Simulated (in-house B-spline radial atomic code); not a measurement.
Successive ionisation energies of francium; each step leads to the configuration of the next row (after the last: [Kr] 4d10 4f14). NIST's values go from ground level to ground level; the uncertainty of those that are theory runs from under 0.1 % in few-electron ions to several per cent in heavy many-electron ones. Computed with an all-electron radial atomic-structure program (B-spline basis): non-relativistic Hartree-Fock, average of the configuration, point nuclei.

This level leaves out relativity, spin-orbit splitting included, which matters for heavy ions.

| ion | configuration | ionisation energy (eV) | tabulated value (eV) | tabulated kind | computed minus tabulated (eV) | highest orbital | largest mean radius (bohr) |
| --- | --- | --- | --- | --- | --- | --- | --- |
| Fr21+ | [Kr] 4d10 4f14 5s2 5p4 | 562.9 | 590 | tabulated theory | -27.1 | 5p | 0.79928 |
| Fr22+ | [Kr] 4d10 4f14 5s2 5p3 | 591.3 | 620 | tabulated theory | -28.7 | 5p | 0.79284 |
| Fr23+ | [Kr] 4d10 4f14 5s2 5p2 | 620.1 | 690 | tabulated theory | -69.9 | 5p | 0.78656 |
| Fr24+ | [Kr] 4d10 4f14 5s2 5p1 | 649.3 | 720 | tabulated theory | -70.7 | 5p | 0.78043 |
| Fr25+ | [Kr] 4d10 4f14 5s2 | 721.7 | 810 | tabulated theory | -88.3 | 5s | 0.75599 |
| Fr26+ | [Kr] 4d10 4f14 5s1 | 753.5 | 850 | tabulated theory | -96.5 | 5s | 0.75022 |

Time and hardware: 7 timed runs behind this needed 0.06 to 0.13 s of wall time each (median 0.08 s), on one thread (processor not recorded).
